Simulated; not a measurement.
Steps of a relaxation of `N/C=C\[SiH2]I` with RKS PBE0-D4/def2-TZVP.

```sh
$ dft run in.yaml --threads 4 --pin off --events-out ev --progress --plain --max-ram 10444MiB
```

```yaml
crystal:
  periodic: [false, false, false]
  atoms:
    - {symbol: N, position_ang: [-1.088733, -1.351402, 0.256344]}
    - {symbol: C, position_ang: [-0.158190, -0.755258, 1.057721]}
    - {symbol: C, position_ang: [0.709383, 0.248571, 0.714328]}
    - {symbol: Si, position_ang: [0.858264, 1.033685, -0.943008]}
    - {symbol: I, position_ang: [-1.389671, 1.809066, -1.783610]}
    - {symbol: H, position_ang: [-1.371698, -0.885412, -0.611879]}
    - {symbol: H, position_ang: [-1.796350, -1.946684, 0.682112]}
    - {symbol: H, position_ang: [-0.124875, -1.174024, 2.080241]}
    - {symbol: H, position_ang: [1.370327, 0.621772, 1.512515]}
    - {symbol: H, position_ang: [1.754529, 2.236589, -0.902344]}
    - {symbol: H, position_ang: [1.302415, 0.106095, -2.041719]}
basis:
  gaussian: {orbitals: def2-TZVP}
hamiltonian: {xc: pbe0, dispersion: d4}
relax: {f_tol: 0.005, max_steps: 150}
```

Positions (Å) and forces (eV/Å) along the path, 8 of 8 steps:

```xyz
11
step=1 energy=-19635.8490 eV
N    -1.089   -1.351    0.256   -0.215    0.126   -0.087
C    -0.158   -0.755    1.058    0.319    0.372    0.031
C     0.709    0.249    0.714   -0.355   -0.439    0.270
Si    0.858    1.034   -0.943   -0.064   -0.034   -0.028
I    -1.390    1.809   -1.784    0.334   -0.099    0.125
H    -1.372   -0.885   -0.612    0.190   -0.284    0.613
H    -1.796   -1.947    0.682    0.481    0.419   -0.240
H    -0.125   -1.174    2.080   -0.022    0.230   -0.555
H     1.370    0.622    1.513   -0.344   -0.234   -0.401
H     1.755    2.237   -0.902   -0.224   -0.263    0.002
H     1.302    0.106   -2.042   -0.102    0.208    0.270
11
step=2 energy=-19635.8995 eV
N    -1.073   -1.347    0.250   -0.128    0.004   -0.078
C    -0.159   -0.744    1.052    0.178    0.113    0.062
C     0.696    0.248    0.710   -0.067   -0.122    0.065
Si    0.841    1.023   -0.941    0.176   -0.044    0.099
I    -1.347    1.804   -1.763   -0.184    0.064   -0.070
H    -1.359   -0.880   -0.602    0.051   -0.085    0.158
H    -1.775   -1.930    0.675    0.105    0.101   -0.047
H    -0.126   -1.156    2.064   -0.013    0.057   -0.151
H     1.362    0.605    1.494   -0.106   -0.044   -0.112
H     1.718    2.222   -0.898   -0.013   -0.084    0.004
H     1.288    0.100   -2.021    0.001    0.040    0.070
11
step=3 energy=-19635.9040 eV
N    -1.070   -1.349    0.250   -0.002   -0.022   -0.022
C    -0.152   -0.747    1.048   -0.009    0.030    0.037
C     0.697    0.243    0.705   -0.033    0.027   -0.041
Si    0.835    1.025   -0.939    0.070   -0.029    0.039
I    -1.368    1.813   -1.770    0.019   -0.003    0.005
H    -1.355   -0.884   -0.599   -0.004    0.004   -0.013
H    -1.773   -1.921    0.679   -0.009   -0.010    0.017
H    -0.123   -1.152    2.057    0.008   -0.024    0.001
H     1.352    0.606    1.488    0.011    0.008   -0.001
H     1.728    2.206   -0.890   -0.021    0.019   -0.001
H     1.294    0.103   -2.009   -0.030    0.001   -0.020
11
step=4 energy=-19635.9047 eV
N    -1.071   -1.350    0.251   -0.003   -0.006   -0.010
C    -0.156   -0.744    1.049    0.025   -0.015    0.004
C     0.692    0.247    0.706   -0.007    0.009   -0.032
Si    0.841    1.024   -0.939   -0.003   -0.001    0.025
I    -1.361    1.815   -1.770    0.005    0.001   -0.003
H    -1.360   -0.886   -0.597   -0.002    0.006   -0.009
H    -1.771   -1.925    0.681   -0.003   -0.004    0.011
H    -0.118   -1.157    2.054   -0.013    0.004    0.008
H     1.350    0.609    1.489    0.008    0.006    0.005
H     1.729    2.209   -0.890   -0.001   -0.001    0.000
H     1.291    0.101   -2.013   -0.006    0.000    0.000
11
step=5 energy=-19635.9048 eV
N    -1.070   -1.351    0.251   -0.002   -0.004   -0.011
C    -0.154   -0.746    1.049    0.002    0.009    0.011
C     0.692    0.246    0.706   -0.005   -0.003   -0.014
Si    0.841    1.024   -0.938    0.001    0.001    0.004
I    -1.358    1.818   -1.774   -0.004   -0.001    0.003
H    -1.359   -0.888   -0.597    0.001    0.001   -0.001
H    -1.771   -1.926    0.682    0.002    0.001    0.005
H    -0.120   -1.156    2.056    0.000   -0.003   -0.002
H     1.350    0.608    1.488    0.000    0.003    0.001
H     1.728    2.210   -0.890    0.003   -0.004    0.002
H     1.288    0.102   -2.013    0.001    0.000    0.002
11
step=6 energy=-19635.9048 eV
N    -1.069   -1.354    0.251   -0.004   -0.005    0.006
C    -0.155   -0.745    1.049    0.007    0.004   -0.004
C     0.691    0.247    0.705   -0.001   -0.004    0.004
Si    0.841    1.025   -0.939    0.001    0.000   -0.001
I    -1.358    1.822   -1.771    0.001   -0.001    0.001
H    -1.358   -0.891   -0.598    0.001    0.003   -0.003
H    -1.770   -1.927    0.684   -0.001    0.002   -0.003
H    -0.122   -1.154    2.056    0.000   -0.002    0.000
H     1.348    0.610    1.487   -0.002    0.003    0.000
H     1.732    2.207   -0.889   -0.001   -0.001    0.000
H     1.286    0.102   -2.014   -0.002    0.000    0.001
11
step=7 energy=-19635.9048 eV
N    -1.068   -1.354    0.250   -0.001   -0.003    0.005
C    -0.155   -0.745    1.049    0.003    0.001   -0.003
C     0.691    0.247    0.705   -0.001   -0.002   -0.003
Si    0.840    1.024   -0.939    0.002    0.000   -0.002
I    -1.358    1.823   -1.770    0.000   -0.001    0.001
H    -1.357   -0.891   -0.599   -0.001    0.003   -0.004
H    -1.770   -1.926    0.683   -0.001    0.001   -0.003
H    -0.123   -1.154    2.056    0.004    0.002    0.003
H     1.349    0.612    1.487   -0.002   -0.001    0.006
H     1.732    2.207   -0.889   -0.001    0.000   -0.001
H     1.285    0.102   -2.014   -0.002    0.000    0.001
11
step=8 energy=-19635.9048 eV
N    -1.069   -1.353    0.250    0.001   -0.003    0.002
C    -0.155   -0.746    1.049   -0.001    0.000   -0.001
C     0.691    0.247    0.705    0.001    0.002    0.000
Si    0.840    1.024   -0.939    0.000    0.000    0.000
I    -1.359    1.822   -1.770    0.000    0.001    0.000
H    -1.357   -0.891   -0.599    0.000    0.001   -0.001
H    -1.770   -1.926    0.683   -0.001    0.000   -0.001
H    -0.122   -1.154    2.056    0.001    0.000    0.001
H     1.348    0.612    1.488    0.000   -0.001    0.001
H     1.732    2.207   -0.889    0.000    0.000   -0.001
H     1.285    0.101   -2.014   -0.001    0.000    0.001
```

Run time 45 s (4 threads of an Arm Neoverse V1 on a shared host); peak host memory 0.64 GiB.
